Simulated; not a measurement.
**Molecular dynamics of CH₅ClZn**

Input file:

```yaml
crystal:
  periodic: [false, false, false]
  atoms:
    - { symbol: Zn, position_ang: [-0.186336, 0.43409, -0.283425] }
    - { symbol: H, position_ang: [-0.88635, 1.72438, -1.093943] }
    - { symbol: C, position_ang: [1.187602, -0.788691, 0.3313] }
    - { symbol: H, position_ang: [-1.820426, 1.315769, -0.586801] }
    - { symbol: Cl, position_ang: [-2.675781, 0.415434, 0.26984] }
    - { symbol: H, position_ang: [2.000406, -0.24426, 0.835867] }
    - { symbol: H, position_ang: [1.622538, -1.344758, -0.513383] }
    - { symbol: H, position_ang: [0.758349, -1.511965, 1.040446] }
basis:
  gaussian: { orbitals: def2-SVP }
hamiltonian:
  xc: pbe0
  dispersion: d4
md:
  timestep: 0.5
  n_steps: 200
  ensemble: nve
  temperature: 300.0
  initial_velocities: maxwell_boltzmann
  seed: 6630
```

Command:

```bash
$ dft run input.yaml --threads 2 --pin off --max-ram 3072MiB --backend cpu --events-out ev --progress --plain --runs-dir out
```

It starts at the highest image of a converged band. Of that band: A vibrational analysis at the climbing image gives 2 clearly imaginary modes (621i, 41i cm⁻¹): a point of higher order, so a lower path passes nearby.

Output, in part (step lines, the closing report, with atoms numbered from 0):

```
md step     0: t =     0.00 fs  T =   300.0 K  F+E_penalty+E_count = -62036.54431509 eV  E_kin = 0.232668 eV  conserved = -62036.31164710 eV  (27 SCF iters)
md step     1: t =     0.50 fs  T =   290.1 K  F+E_penalty+E_count = -62036.53652773 eV  E_kin = 0.224967 eV  conserved = -62036.31156109 eV  (30 SCF iters)
md step     2: t =     1.00 fs  T =   263.9 K  F+E_penalty+E_count = -62036.51582918 eV  E_kin = 0.204671 eV  conserved = -62036.31115860 eV  (31 SCF iters)
md step     3: t =     1.50 fs  T =   229.7 K  F+E_penalty+E_count = -62036.48873951 eV  E_kin = 0.178175 eV  conserved = -62036.31056437 eV  (30 SCF iters)
md step     4: t =     2.00 fs  T =   199.2 K  F+E_penalty+E_count = -62036.46456490 eV  E_kin = 0.154525 eV  conserved = -62036.31004007 eV  (25 SCF iters)
md step     5: t =     2.50 fs  T =   182.5 K  F+E_penalty+E_count = -62036.45139843 eV  E_kin = 0.141549 eV  conserved = -62036.30984973 eV  (24 SCF iters)
md step     6: t =     3.00 fs  T =   183.2 K  F+E_penalty+E_count = -62036.45218191 eV  E_kin = 0.142103 eV  conserved = -62036.31007914 eV  (23 SCF iters)
md step     7: t =     3.50 fs  T =   197.1 K  F+E_penalty+E_count = -62036.46342423 eV  E_kin = 0.152848 eV  conserved = -62036.31057616 eV  (25 SCF iters)
[... lines left out ...]
Total energy: -62036.60717422 eV, -2279.8032637298 hartree
Atom 0 at     0.128738     0.487105    -0.405174 Å, force     0.201542    -0.175490     0.374343 eV/Å
Atom 1 at    -0.630248     1.731771    -0.917217 Å, force    -0.155954     0.100509    -0.109800 eV/Å
Atom 2 at     1.170944    -0.913905     0.464566 Å, force    -0.211493    -0.123674    -0.826773 eV/Å
Atom 3 at    -2.341633     1.291779     0.150556 Å, force    -0.256665    -0.237128    -0.054681 eV/Å
Atom 4 at    -3.238631     0.376782     0.408625 Å, force     0.325675     0.252967    -0.022671 eV/Å
Atom 5 at     2.001385    -0.509031     1.029792 Å, force     0.295171     0.349094     0.617959 eV/Å
Atom 6 at     1.650505    -1.601888    -0.237350 Å, force     0.048258    -0.129626    -0.470205 eV/Å
Atom 7 at     0.551598    -1.560747     1.084368 Å, force    -0.246534    -0.036651     0.491829 eV/Å
Dipole moment:     0.273333     0.079833    -0.095376 e Å
```

The steps, from the saved trajectory:

```tsv
time (fs)	T (K)	potential energy less start (eV)	conserved less start (meV/atom)
0.0	300	0.000	0.00
3.0	183	0.092	0.20
6.0	186	0.089	0.11
9.0	176	0.098	0.14
12.0	213	0.069	0.13
15.0	259	0.032	0.03
18.0	149	0.118	0.20
21.0	224	0.059	0.03
24.0	167	0.105	0.21
27.0	255	0.036	0.06
30.0	194	0.084	0.16
33.0	211	0.069	0.10
36.0	237	0.050	0.05
39.0	212	0.070	0.19
42.0	332	-0.025	0.04
45.0	286	0.013	0.20
48.0	332	-0.025	0.07
51.0	291	0.008	0.17
54.0	379	-0.061	0.08
57.0	426	-0.098	0.06
60.0	346	-0.034	0.18
63.0	375	-0.058	0.06
66.0	336	-0.026	0.21
69.0	449	-0.116	0.04
72.0	381	-0.061	0.14
75.0	349	-0.037	0.10
78.0	342	-0.032	0.10
81.0	337	-0.028	0.16
84.0	381	-0.063	0.07
87.0	298	0.003	0.19
90.0	342	-0.033	0.05
93.0	312	-0.008	0.14
96.0	351	-0.039	0.10
99.0	360	-0.046	0.09
```

The run went to its last step. The conserved energy stayed within 0.23 meV per atom of its start (net change 0.036 meV per atom), so the integration is sound. A run of 0.1 ps of so small a system gives no equilibrium averages. The orbitals stay closed-shell, which can raise the energy where a bond breaks towards radicals; this wasn't checked here.

The step under study would form Zn1–Cl5, H2–H4 and break Zn1–H2, H4–Cl5. These pairs go: Zn1–Cl5 2.55 → 3.47 Å, H2–H4 1.14 → 2.06 Å, Zn1–H2 1.68 → 1.55 Å, H4–Cl5 1.51 → 1.31 Å. In the last frame they stand as before the step (other bonds may differ from the relaxed reactants and products). Also parted: Zn1–H4 1.88 → 2.66 Å. It ends as CH4Zn + ClH. Pairs count as bonded within 1.25 times the sum of covalent radii (0.12 Å more for H–H).

Last frame:

```xyz
8
Properties=species:S:1:pos:R:3
Zn 0.129 0.487 -0.405
H -0.630 1.732 -0.917
C 1.171 -0.914 0.465
H -2.342 1.292 0.151
Cl -3.239 0.377 0.409
H 2.001 -0.509 1.030
H 1.651 -1.602 -0.237
H 0.552 -1.561 1.084
```

Time of the run: 6.5 min on 2 threads of Arm Neoverse V1, with other jobs on the host, peak memory 0.18 GiB.
